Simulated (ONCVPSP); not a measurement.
Pseudopotential generation for Ce (Z = 58): ONCV, LDA (Perdew-Wang 92), fully relativistic.

ONCVPSP 4.0.1 was run on this input:

```
# ATOM AND REFERENCE CONFIGURATION
# atsym  z   nc   nv     iexc    psfile
  Ce 58.00    9    5  -001012      upf
#
#   n    l    f
    1    0    2.00
    2    0    2.00
    2    1    6.00
    3    0    2.00
    3    1    6.00
    3    2   10.00
    4    0    2.00
    4    1    6.00
    4    2   10.00
    4    3    1.00
    5    0    2.00
    5    1    6.00
    5    2    1.00
    6    0    1.00
#
# PSEUDOPOTENTIAL AND OPTIMIZATION
# lmax
    3
#
#   l,   rc,      ep,       ncon, nbas, qcut
    0    2.85    0.00    3    7    3.20
    1    2.50    0.00    4    7    4.40
    2    3.25    0.00    3    8    3.90
    3    1.20    0.00    4    8   14.30
#
# LOCAL POTENTIAL
# lloc, lpopt,  rc(5),   dvloc0
    4    5    1.15    6.00
#
# VANDERBILT-KLEINMAN-BYLANDER PROJECTORs
# l, nproj, debl
    0    2    4.00
    1    2    0.70
    2    2    0.40
    3    2    2.50
#
# MODEL CORE CHARGE
# icmod, fcfact, rcfact
    3    5.25    1.10
#
# LOG DERIVATIVE ANALYSIS
# epsh1, epsh2, depsh
   -3.00    5.00    0.02
#
# OUTPUT GRID
# rlmax, drl
    6.00    0.01
#
# TEST CONFIGURATIONS
# ncnf
    4
# nvcnf
#   n    l    f
    5
    4    3    1.00
    5    0    2.00
    5    1    6.00
    5    2    1.00
    6    0    2.00
#
    5
    4    3    1.00
    5    0    2.00
    5    1    6.00
    5    2    1.00
    6    0    0.00
#
    5
    4    3    1.00
    5    0    2.00
    5    1    6.00
    5    2    0.00
    6    0    0.00
#
    5
    4    3    0.00
    5    0    2.00
    5    1    6.00
    5    2    1.00
    6    0    2.00
#
```

Command:

```bash
oncvpspr.x < Ce.dat > Ce.out
```

The program printed (shortened: citation, most of the input echo, consistency checks and plot data are left out):

```
ONCVPSP  (Optimized Norm-Conservinng Vanderbilt PSeudopotential)
relativistic version 4.0.1

#   n    l    f        energy (Ha)
    1    0    2.00    -1.4773497D+03
    2    0    2.00    -2.3667273D+02
    2    1    6.00    -2.0716831D+02    -2.2355985D+02
    3    0    2.00    -5.1120053D+01
    3    1    6.00    -4.2337171D+01    -4.5556622D+01
    3    2   10.00    -3.1883105D+01    -3.2575214D+01
    4    0    2.00    -1.0505769D+01
    4    1    6.00    -7.7433208D+00    -8.4398622D+00
    4    2   10.00    -4.2242719D+00    -4.3462266D+00
    4    3    1.00    -4.2054130D-01    -4.3286378D-01
    5    0    2.00    -1.7144437D+00
    5    1    6.00    -1.0433445D+00    -1.1466826D+00
    5    2    1.00    -3.1799938D-01    -3.2648178D-01
    6    0    1.00    -3.2136355D-01

Reference configufation results
  iterations    23
  all-electron total energy (Ha)   -8.85837575D+03

Begin loop to  construct optimized pseudo wave functions
and semi-local pseudopoentials for all angular momenta

Calculating optimized projector #   1

 for l=   0

    Fraction of norm inside rc  0.986005
    Optimizing pswf for qcut=   3.19 a_B^-1,  ecut=   5.10 Ha
    Residual kinetic energy error=  4.29D-06 Ha

    Energy error per electron        Cutoff
         Ha          eV             Ha
         0.01000     0.27211        2.25
         0.00100     0.02721        3.14
         0.00010     0.00272        3.77
         0.00001     0.00027        4.45

Calculating optimized projector #   2

 for l=   0

    Fraction of norm inside rc  0.178808
    Optimizing pswf for qcut=   3.19 a_B^-1,  ecut=   5.10 Ha
    Residual kinetic energy error=  1.11D-04 Ha

    Energy error per electron        Cutoff
         Ha          eV             Ha
         0.01000     0.27211        1.94
         0.00100     0.02721        2.70
         0.00010     0.00272        5.40
         0.00001     0.00027       22.20

WARNING wellstate: negative energy specified for n= 6 l=  1
WARNING scattering state with energy  0.25000000
WARNING will be used for the first projector

   Wellstate for l =  1  n =  7 kap= -2
     eigenvalue =   0.2500
     asymptotic potential =   0.7500
     half-point radius =  7.5707

Calculating optimized projector #   1

 for l=   1

    Fraction of norm inside rc  0.877948
    Optimizing pswf for qcut=   4.39 a_B^-1,  ecut=   9.66 Ha
    Residual kinetic energy error=  2.99D-05 Ha

    Energy error per electron        Cutoff
         Ha          eV             Ha
         0.01000     0.27211        3.71
         0.00100     0.02721        4.94
         0.00010     0.00272        7.78
         0.00001     0.00027       19.25

Calculating optimized projector #   2

 for l=   1

    Fraction of norm inside rc  0.071985
    Optimizing pswf for qcut=   4.39 a_B^-1,  ecut=   9.66 Ha
    Residual kinetic energy error=  7.48D-05 Ha

    Energy error per electron        Cutoff
         Ha          eV             Ha
         0.01000     0.27211        3.39
         0.00100     0.02721        4.77
         0.00010     0.00272        9.16
         0.00001     0.00027       24.71

   Wellstate for l =  1  n =  7 kap=  1
     eigenvalue =  -0.4467

Calculating optimized projector #   1

 for l=   1

    Fraction of norm inside rc  0.905945
    Optimizing pswf for qcut=   4.39 a_B^-1,  ecut=   9.66 Ha
    Residual kinetic energy error=  1.30D-05 Ha

    Energy error per electron        Cutoff
         Ha          eV             Ha
         0.01000     0.27211        4.28
         0.00100     0.02721        5.47
         0.00010     0.00272        6.83
         0.00001     0.00027       12.49

Calculating optimized projector #   2

 for l=   1

    Fraction of norm inside rc  0.076352
    Optimizing pswf for qcut=   4.39 a_B^-1,  ecut=   9.66 Ha
    Residual kinetic energy error=  5.96D-05 Ha

    Energy error per electron        Cutoff
         Ha          eV             Ha
         0.01000     0.27211        3.71
         0.00100     0.02721        5.07
         0.00010     0.00272        8.33
         0.00001     0.00027       24.83

   Wellstate for l =  2  n =  6 kap= -3
     eigenvalue =   0.0820
     asymptotic potential =   0.5820
     half-point radius =  6.8809

Calculating optimized projector #   1

 for l=   2

    Fraction of norm inside rc  0.726776
    Optimizing pswf for qcut=   3.90 a_B^-1,  ecut=   7.62 Ha
    Residual kinetic energy error=  4.53D-06 Ha

    Energy error per electron        Cutoff
         Ha          eV             Ha
         0.01000     0.27211        4.01
         0.00100     0.02721        5.31
         0.00010     0.00272        6.42
         0.00001     0.00027        7.45

Calculating optimized projector #   2

 for l=   2

    Fraction of norm inside rc  0.185393
    Optimizing pswf for qcut=   3.90 a_B^-1,  ecut=   7.62 Ha
    Residual kinetic energy error=  7.12D-06 Ha

    Energy error per electron        Cutoff
         Ha          eV             Ha
         0.01000     0.27211        4.00
         0.00100     0.02721        5.40
         0.00010     0.00272        6.53
         0.00001     0.00027        7.53

   Wellstate for l =  2  n =  6 kap=  2
     eigenvalue =   0.0735

Calculating optimized projector #   1

 for l=   2

    Fraction of norm inside rc  0.741807
    Optimizing pswf for qcut=   3.90 a_B^-1,  ecut=   7.62 Ha
    Residual kinetic energy error=  5.45D-06 Ha

    Energy error per electron        Cutoff
         Ha          eV             Ha
         0.01000     0.27211        4.10
         0.00100     0.02721        5.39
         0.00010     0.00272        6.49
         0.00001     0.00027        7.53

Calculating optimized projector #   2

 for l=   2

    Fraction of norm inside rc  0.181330
    Optimizing pswf for qcut=   3.90 a_B^-1,  ecut=   7.62 Ha
    Residual kinetic energy error=  8.50D-06 Ha

    Energy error per electron        Cutoff
         Ha          eV             Ha
         0.01000     0.27211        4.07
         0.00100     0.02721        5.47
         0.00010     0.00272        6.59
         0.00001     0.00027        7.61

   Wellstate for l =  3  n =  6 kap= -4
     eigenvalue =   2.0795
     asymptotic potential =   2.5795
     half-point radius =  3.3191

Calculating optimized projector #   1

 for l=   3

    Fraction of norm inside rc  0.664750
    Optimizing pswf for qcut=  14.30 a_B^-1,  ecut= 102.24 Ha
    Residual kinetic energy error=  6.33D-06 Ha

    Energy error per electron        Cutoff
         Ha          eV             Ha
         0.01000     0.27211       72.91
         0.00100     0.02721       84.37
         0.00010     0.00272       92.68
         0.00001     0.00027      101.69

Calculating optimized projector #   2

 for l=   3

    Fraction of norm inside rc  0.059467
    Optimizing pswf for qcut=  14.30 a_B^-1,  ecut= 102.24 Ha
    Residual kinetic energy error=  1.13D-05 Ha

    Energy error per electron        Cutoff
         Ha          eV             Ha
         0.01000     0.27211       69.36
         0.00100     0.02721       83.43
         0.00010     0.00272       93.57
         0.00001     0.00027      103.84

   Wellstate for l =  3  n =  6 kap=  3
     eigenvalue =   2.0671

Calculating optimized projector #   1

 for l=   3

    Fraction of norm inside rc  0.671553
    Optimizing pswf for qcut=  14.30 a_B^-1,  ecut= 102.24 Ha
    Residual kinetic energy error=  6.50D-06 Ha

    Energy error per electron        Cutoff
         Ha          eV             Ha
         0.01000     0.27211       73.07
         0.00100     0.02721       84.52
         0.00010     0.00272       92.79
         0.00001     0.00027      101.86

Calculating optimized projector #   2

 for l=   3

    Fraction of norm inside rc  0.059241
    Optimizing pswf for qcut=  14.30 a_B^-1,  ecut= 102.24 Ha
    Residual kinetic energy error=  1.17D-05 Ha

    Energy error per electron        Cutoff
         Ha          eV             Ha
         0.01000     0.27211       69.51
         0.00100     0.02721       83.56
         0.00010     0.00272       93.68
         0.00001     0.00027      103.99

Construct Vanderbilt / Kleinmman-Bylander projectors

B matrix Hermiticity error, ll=  0  kap= -1
   1   2    1.0969D-04

  Orthonormal projector coefficients  7.1044E+00  8.7190E-01

B matrix Hermiticity error, ll=  1  kap= -2
   1   2   -8.1882D-05

  Orthonormal projector coefficients  5.6890E+00  7.4398E-01

B matrix Hermiticity error, ll=  1  kap=  1
   1   2   -9.0781D-05

  Orthonormal projector coefficients  5.5332E+00  7.3007E-01

B matrix Hermiticity error, ll=  2  kap= -3
   1   2    2.0182D-05

  Orthonormal projector coefficients  2.3402E+00 -1.5443E+00

B matrix Hermiticity error, ll=  2  kap=  2
   1   2    2.0661D-05

  Orthonormal projector coefficients  2.5782E+00 -1.0532E+00

B matrix Hermiticity error, ll=  3  kap= -4
   1   2   -3.6243D-04

  Orthonormal projector coefficients -2.1763E+01 -6.5462E+00

B matrix Hermiticity error, ll=  3  kap=  3
   1   2   -3.6638D-04

  Orthonormal projector coefficients -2.1845E+01 -6.5867E+00

 Orthonormal scalar projector coefficients, l =  1
  5.6337E+00  7.4031E-01  2.3960E-03  5.8729E-05

 Orthonormal spin-orbit projector coefficients, l =  1
  2.3916E-01 -1.6296E-01  3.8476E-02 -1.5654E-03

 Orthonormal scalar projector coefficients, l =  2
  2.4257E+00 -1.3376E+00 -6.3785E-04  1.2906E-05

 Orthonormal spin-orbit projector coefficients, l =  2
 -3.1167E-01  1.6466E-02  4.1429E-03 -5.5834E-04

 Orthonormal scalar projector coefficients, l =  3
 -2.1798E+01 -6.5636E+00 -1.7698E-06 -9.1927E-08

 Orthonormal spin-orbit projector coefficients, l =  3
  2.5753E-02  9.6771E-03 -3.1602E-04 -3.2840E-05

Model core correction analysis
  based on d2Exc/dn_idn_j

d2excae - all-electron derivatives

   -1.672505D-02   -1.147385D-02   -8.958567D-03   -4.050620D-03
   -1.797259D-03
   -1.147374D-02   -1.897718D-02   -1.661393D-02   -7.876760D-03
   -2.086299D-03
   -8.958492D-03   -1.661396D-02   -1.629895D-02   -1.030722D-02
   -3.369422D-03
   -4.050524D-03   -7.876732D-03   -1.030706D-02   -1.461973D-02
   -1.362368D-02
   -1.796944D-03   -2.086201D-03   -3.368831D-03   -1.361502D-02
   -2.604183D-02

d2excps - pseudofunction derivatives with no core correction

   -7.341743D-02   -4.297787D-02   -2.206626D-02   -6.468513D-03
   -5.574970D-03
   -4.298998D-02   -3.526522D-02   -2.460564D-02   -1.017582D-02
   -4.173675D-03
   -2.207037D-02   -2.460605D-02   -2.463603D-02   -1.473795D-02
   -4.644318D-03
   -6.468608D-03   -1.017570D-02   -1.473755D-02   -1.990105D-02
   -1.673621D-02
   -5.576503D-03   -4.173854D-03   -4.643121D-03   -1.672212D-02
   -3.073930D-02

rms 2nd derivative error    1.571932E-02

rmatch, rhocmatch    1.1656    3.9132

Teter function model core charge with specified parameters

d2excps - pseudofunction derivatives with core correction

   -4.396225D-02   -2.838239D-02   -1.713564D-02   -5.913869D-03
   -3.744030D-03
   -2.838338D-02   -2.600175D-02   -2.133031D-02   -9.711133D-03
   -3.037082D-03
   -1.713587D-02   -2.133019D-02   -2.288858D-02   -1.442059D-02
   -4.310153D-03
   -5.913643D-03   -9.710912D-03   -1.442015D-02   -1.982843D-02
   -1.669722D-02
   -3.743622D-03   -3.036863D-03   -4.308938D-03   -1.668314D-02
   -3.059162D-02

rms 2nd derivative error    8.270538E-03

Pseudoatom total energy  -39.404119

Diagnostic tests using Vanderbilt-Kleinman-Bylander pseudopotentials
  relativistic with J = L +/- 1/2 projectors

   l  kap   rcore       rmatch      e in        delta e    norm test   slope test

   0  -1   2.8592428   2.9460556  -1.7144437   0.0000042   1.0000953   1.0000866
   0  -1   2.8592428   2.9460556  -0.3213636   0.0000119   1.0000488   0.9998715

   1  -2   2.5066602   2.5827678  -1.0433445  -0.0000010   1.0000707   1.0000766
   1   1   2.5066602   2.5827678  -1.1466826  -0.0000000   1.0000795   1.0000790
   1  -2   2.5066602   2.5827678   0.2500000   0.0000074   1.0001718   1.0001718
   1   1   2.5066602   2.5827678   0.2345253   0.0000088   1.0001587   1.0001587

   2  -3   3.2614191   3.3604429  -0.3179994  -0.0000081   1.0000289   0.9999958
   2   2   3.2614191   3.3604429  -0.3264818  -0.0000116   1.0000242   0.9999626
   2  -3   3.2614191   3.3604429   0.0820006   0.0000016   1.0000732   1.0000732
   2   2   3.2614191   3.3604429   0.0775478   0.0000030   1.0000816   1.0000816

   3  -4   1.2010023   1.2374673  -0.4205413  -0.0000031   1.0001816   1.0002160
   3   3   1.2010023   1.2374673  -0.4328638   0.0000700   1.0002146   1.0000436
   3  -4   1.2010023   1.2374673   2.0794587   0.0000372   1.0004495   1.0004495
   3   3   1.2010023   1.2374673   2.0770746   0.0000478   1.0004429   1.0004429

Diagnostic tests using Vanderbilt-Kleinman-Bylander pseudopotentials
  relativistic with scalar and spin-orbit non-local projectors

   l  kap   rcore       rmatch      e in        delta e    norm test   slope test

   0  -1   2.8592428   2.9460556  -1.7144437   0.0000042   1.0000953   1.0000866
   0  -1   2.8592428   2.9460556  -0.3213636   0.0000119   1.0000488   0.9998715

   1  -2   2.5066602   2.5827678  -1.0433445  -0.0001065   1.0000832   0.9999817
   1   1   2.5066602   2.5827678  -1.1466826  -0.0000973   1.0000797   0.9999960
   1  -2   2.5066602   2.5827678   0.2500000   0.0000067   1.0001644   1.0001644
   1   1   2.5066602   2.5827678   0.2345253   0.0000061   1.0001724   1.0001724

   2  -3   3.2614191   3.3604429  -0.3179994   0.0002646   0.9997355   1.0011831
   2   2   3.2614191   3.3604429  -0.3264818   0.0002685   0.9997150   1.0010659
   2  -3   3.2614191   3.3604429   0.0820006   0.0004184   1.0002468   1.0002468
   2   2   3.2614191   3.3604429   0.0775478   0.0004094   1.0002822   1.0002822

   3  -4   1.2010023   1.2374673  -0.4205413  -0.0000029   1.0001816   1.0002164
   3   3   1.2010023   1.2374673  -0.4328638   0.0000702   1.0002147   1.0000439
   3  -4   1.2010023   1.2374673   2.0794587   0.0000373   1.0004496   1.0004496
   3   3   1.2010023   1.2374673   2.0770746   0.0000479   1.0004429   1.0004429

Ghost test for J = L + 1/2

 Testing for bound ghosts
   n   l    E NL Schr. Eq   E Basis Diag.   E Cutoff

   1   0       -1.714440       -1.714213     23.45
       0                       -0.925718     23.45  WARNING - GHOST(-)
   2   0       -0.321352       -0.318693     23.45

   2   1       -1.043345       -1.043293     35.64

   3   2       -0.318007       -0.317903     32.42

   4   3       -0.420544       -0.412082    269.26

 Testing for highly-localized positive-energy ghosts
       l    <radius>/rc     E Basis Diag.   E Cutoff

       1        0.978505        3.438910     35.64  WARNING - GHOST(+)

       2        0.661975        1.670032     32.42  WARNING - GHOST(+)

Ghost test for J = L - 1/2

 Testing for bound ghosts
   n   l    E NL Schr. Eq   E Basis Diag.   E Cutoff

   1   0       -1.714440       -1.714213     23.45
       0                       -0.925718     23.45  WARNING - GHOST(-)
   2   0       -0.321352       -0.318693     23.45

   2   1       -1.146683       -1.146619     35.64

   3   2       -0.326493       -0.326398     32.42

   4   3       -0.432794       -0.424811    269.26

 Testing for highly-localized positive-energy ghosts
       l    <radius>/rc     E Basis Diag.   E Cutoff

       1        0.903667        3.583957     35.64  WARNING - GHOST(+)

       2        0.842741        2.376624     32.42  WARNING - GHOST(+)

Test configuration 0

   n   l kap    f        eae           eps        diff
   1   0  -1  2.0000-1477.34969408
   2   0  -1  2.0000 -236.67272670
   2   1  -2  4.0000 -207.16830657
   2   1   1  2.0000 -223.55984811
   3   0  -1  2.0000  -51.12005331
   3   1  -2  4.0000  -42.33717149
   3   1   1  2.0000  -45.55662214
   3   2  -3  6.0000  -31.88310547
   3   2   2  4.0000  -32.57521404
   4   0  -1  2.0000  -10.50576935
   4   1  -2  4.0000   -7.74332083
   4   1   1  2.0000   -8.43986218
   4   2  -3  6.0000   -4.22427190
   4   2   2  4.0000   -4.34622657
   4   3  -4  0.5714   -0.42054130   -0.42054441   -3.11E-06
   4   3   3  0.4286   -0.43286378   -0.43279376    7.00E-05
   5   0  -1  2.0000   -1.71444371   -1.71443950    4.20E-06
   5   1  -2  4.0000   -1.04334450   -1.04334547   -9.67E-07
   5   1   1  2.0000   -1.14668260   -1.14668263   -3.15E-08
   5   2  -3  0.6000   -0.31799938   -0.31800749   -8.12E-06
   5   2   2  0.4000   -0.32648178   -0.32649337   -1.16E-05
   6   0  -1  1.0000   -0.32136355   -0.32135166    1.19E-05

    Total energies and differences
      AE_ref= -8.85837575E+03  AE_tst= -8.85837575E+03  dif=  0.00E+00
      PS_ref= -3.94041194E+01  PS_tst= -3.94041194E+01  dif= -2.98E-13
      PSP excitation error=  2.98E-13

Test configuration 1

   n   l kap    f        eae           eps        diff
   1   0  -1  2.0000-1477.12780850
   2   0  -1  2.0000 -236.45179403
   2   1  -2  4.0000 -206.94733540
   2   1   1  2.0000 -223.33883598
   3   0  -1  2.0000  -50.89930029
   3   1  -2  4.0000  -42.11641967
   3   1   1  2.0000  -45.33585779
   3   2  -3  6.0000  -31.66237101
   3   2   2  4.0000  -32.35447703
   4   0  -1  2.0000  -10.28517478
   4   1  -2  4.0000   -7.52275229
   4   1   1  2.0000   -8.21928083
   4   2  -3  6.0000   -4.00377739
   4   2   2  4.0000   -4.12572461
   4   3  -4  0.5714   -0.20084948   -0.19868012    2.17E-03
   4   3   3  0.4286   -0.21312391   -0.21084816    2.28E-03
   5   0  -1  2.0000   -1.49486835   -1.49353464    1.33E-03
   5   1  -2  4.0000   -0.82484505   -0.82457624    2.69E-04
   5   1   1  2.0000   -0.92778407   -0.92740579    3.78E-04
   5   2  -3  0.6000   -0.11385328   -0.11398342   -1.30E-04
   5   2   2  0.4000   -0.12133483   -0.12146500   -1.30E-04
   6   0  -1  2.0000   -0.14260046   -0.14251580    8.47E-05

    Total energies and differences
      AE_ref= -8.85837575E+03  AE_tst= -8.85860597E+03  dif= -2.30E-01
      PS_ref= -3.94041194E+01  PS_tst= -3.96342784E+01  dif= -2.30E-01
      PSP excitation error= -6.34E-05

Test configuration 2

   n   l kap    f        eae           eps        diff
   1   0  -1  2.0000-1477.60818932
   2   0  -1  2.0000 -236.92979668
   2   1  -2  4.0000 -207.42543171
   2   1   1  2.0000 -223.81703536
   3   0  -1  2.0000  -51.37669533
   3   1  -2  4.0000  -42.59380953
   3   1   1  2.0000  -45.81328806
   3   2  -3  6.0000  -32.13974526
   3   2   2  4.0000  -32.83186089
   4   0  -1  2.0000  -10.76196601
   4   1  -2  4.0000   -7.99945283
   4   1   1  2.0000   -8.69602849
   4   2  -3  6.0000   -4.48025537
   4   2   2  4.0000   -4.60222701
   4   3  -4  0.5714   -0.67483676   -0.67791147   -3.07E-03
   4   3   3  0.4286   -0.68724524   -0.69028964   -3.04E-03
   5   0  -1  2.0000   -1.96809240   -1.97011690   -2.02E-03
   5   1  -2  4.0000   -1.29441492   -1.29487671   -4.62E-04
   5   1   1  2.0000   -1.39866597   -1.39927596   -6.10E-04
   5   2  -3  0.6000   -0.54808097   -0.54793416    1.47E-04
   5   2   2  0.4000   -0.55779665   -0.55764496    1.52E-04
   6   0  -1  0.0000   -0.51150563   -0.51150563    0.00E+00

    Total energies and differences
      AE_ref= -8.85837575E+03  AE_tst= -8.85795904E+03  dif=  4.17E-01
      PS_ref= -3.94041194E+01  PS_tst= -3.89873201E+01  dif=  4.17E-01
      PSP excitation error= -9.50E-05

Test configuration 3

   n   l kap    f        eae           eps        diff
   1   0  -1  2.0000-1478.00207587
   2   0  -1  2.0000 -237.32719806
   2   1  -2  4.0000 -207.82269979
   2   1   1  2.0000 -224.21418930
   3   0  -1  2.0000  -51.77097458
   3   1  -2  4.0000  -42.98806526
   3   1   1  2.0000  -46.20769198
   3   2  -3  6.0000  -32.53468530
   3   2   2  4.0000  -33.22686420
   4   0  -1  2.0000  -11.15338916
   4   1  -2  4.0000   -8.39063779
   4   1   1  2.0000   -9.08736886
   4   2  -3  6.0000   -4.87116894
   4   2   2  4.0000   -4.99319920
   4   3  -4  0.5714   -1.05908216   -1.05502683    4.06E-03
   4   3   3  0.4286   -1.07175943   -1.06759759    4.16E-03
   5   0  -1  2.0000   -2.34611886   -2.34493408    1.18E-03
   5   1  -2  4.0000   -1.66029018   -1.65855445    1.74E-03
   5   1   1  2.0000   -1.76848915   -1.76658681    1.90E-03
   5   2  -3  0.0000   -0.86939104   -0.86939104    0.00E+00
   5   2   2  0.0000   -0.88127345   -0.88127345    0.00E+00
   6   0  -1  0.0000   -0.75994735   -0.75994735    0.00E+00

    Total energies and differences
      AE_ref= -8.85837575E+03  AE_tst= -8.85724889E+03  dif=  1.13E+00
      PS_ref= -3.94041194E+01  PS_tst= -3.82780591E+01  dif=  1.13E+00
      PSP excitation error=  7.98E-04

Test configuration 4

   n   l kap    f        eae           eps        diff
   1   0  -1  2.0000-1477.71284574
   2   0  -1  2.0000 -237.06921780
   2   1  -2  4.0000 -207.56044704
   2   1   1  2.0000 -223.94947001
   3   0  -1  2.0000  -51.56375086
   3   1  -2  4.0000  -42.78009481
   3   1   1  2.0000  -45.99812514
   3   2  -3  6.0000  -32.32163311
   3   2   2  4.0000  -33.01308352
   4   0  -1  2.0000  -10.91224365
   4   1  -2  4.0000   -8.13824937
   4   1   1  2.0000   -8.84124706
   4   2  -3  6.0000   -4.60292325
   4   2   2  4.0000   -4.72718288
   4   3  -4  0.0000   -0.73894261   -0.73894261    0.00E+00
   4   3   3  0.0000   -0.75307394   -0.75307394    0.00E+00
   5   0  -1  2.0000   -1.92644520   -1.95432359   -2.79E-02
   5   1  -2  4.0000   -1.21880531   -1.21848601    3.19E-04
   5   1   1  2.0000   -1.33298783   -1.33332805   -3.40E-04
   5   2  -3  0.6000   -0.42023414   -0.41335985    6.87E-03
   5   2   2  0.4000   -0.43151302   -0.42417593    7.34E-03
   6   0  -1  2.0000   -0.37069621   -0.37230807   -1.61E-03

    Total energies and differences
      AE_ref= -8.85837575E+03  AE_tst= -8.85814114E+03  dif=  2.35E-01
      PS_ref= -3.94041194E+01  PS_tst= -3.91813798E+01  dif=  2.23E-01
      PSP excitation error=  1.19E-02
```

Note: ghosts flagged at negative energy: s at -25.2 eV; GHOST(+) flagged for d5/2 at 45.4 eV, d3/2 at 64.7 eV, p3/2 at 93.6 eV, p1/2 at 97.5 eV. A true bound ghost makes a file unfit for plane-wave use.

The run took about 9.1 s on one core of a shared server CPU.
